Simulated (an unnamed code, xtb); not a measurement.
**Ranking isomers of C4H8OSi**

10 gas-phase structures of C4H8OSi, from a drawn sample of its isomers (lower ones may exist). Each was relaxed with GFN2-xTB:

A. `C=C/C([SiH3])=C/O`, a singlet
B. `O/C=C/C=C/[SiH3]`, a singlet
C. `C=C/C=C(\O)[SiH3]`, a singlet
D. `C=C(O)C(=C)[SiH3]`, a singlet
E. `C=C([SiH3])/C=C/O`, a singlet
F. `C=C([SiH3])/C=C\O`, a singlet
G. `C=C/C=C(/O)[SiH3]`, a singlet
H. `C=C(O)/C=C\[SiH3]`, a singlet
I. `C=C(O)/C=C/[SiH3]`, a singlet
J. `C=C/C(O)=C\[SiH3]`, a singlet

Question: Which do you expect lowest at r2SCAN-D4/def2-SVP, and how would the others follow?

Answer: Calculated order at r2SCAN-D4/def2-SVP: J (0.000), B (0.032), I (0.032), A (0.046), H (0.074), C (0.193), F (0.230), D (0.230), E (0.237), G (0.245) eV. Less than 1 kcal/mol parts J and B; B and I; I and A; A and H; C and F; F and D; D and E; E and G, so the order within those pairs means little.

Energies above the lowest of each column, in eV; the last columns are at B3LYP-D3(BJ)/def2-SVP geometries and were run for some of them only (a dash: not run or not comparable):

| structure | GFN2-xTB | HF/STO-3G | r2SCAN-D4/def2-SVP | B3LYP-D3(BJ)/def2-SVP | CCSD(T)/def2-SVP + ΔMP2/def2-TZVPP |
| --- | --- | --- | --- | --- | --- |
| J | 0.045 | 0.053 | 0.000 | 0.000 | 0.000 |
| B | 0.000 | 0.017 | 0.032 | 0.027 | 0.076 |
| I | 0.077 | 0.000 | 0.032 | 0.026 | 0.017 |
| A | 0.028 | 0.161 | 0.046 | 0.031 | 0.066 |
| H | 0.005 | 0.062 | 0.074 | 0.032 | 0.061 |
| C | 0.068 | 0.088 | 0.193 | – | – |
| F | 0.200 | 0.228 | 0.230 | – | – |
| D | 0.073 | 0.102 | 0.230 | – | – |
| E | 0.229 | 0.238 | 0.237 | – | – |
| G | 0.024 | 0.073 | 0.245 | – | – |

CCSD(T)/def2-SVP + ΔMP2/def2-TZVPP puts J lowest of those it was run on, with I within 1 kcal/mol; GFN2-xTB picks B. CCSD(T)/def2-SVP + ΔMP2/def2-TZVPP orders those it was run on as J (0.000), I (0.017), H (0.061), A (0.066), B (0.076) eV. Less than 1 kcal/mol parts J and I; H and A; A and B, so the order within those pairs means little. Some further structures that were screened fall inside this span and aren't listed. Flexible structures stand in one conformer each, not always the lowest. Frequencies (GFN2-xTB) were run for A, B, H, I, J alone. ΔMP2 is the change of the MP2 energy from the smaller to the larger basis.

Over these structures GFN2-xTB departs from r2SCAN-D4/def2-SVP by 0.069 eV on average once a common shift is removed. The r2SCAN-D4/def2-SVP energy: about 1.5 s on a shared host (unnamed code).

Hardware for the timed runs behind this: 2 threads of Intel Xeon 6975P-C (Granite Rapids). The machines were shared with other jobs. The unnamed code was a development build.
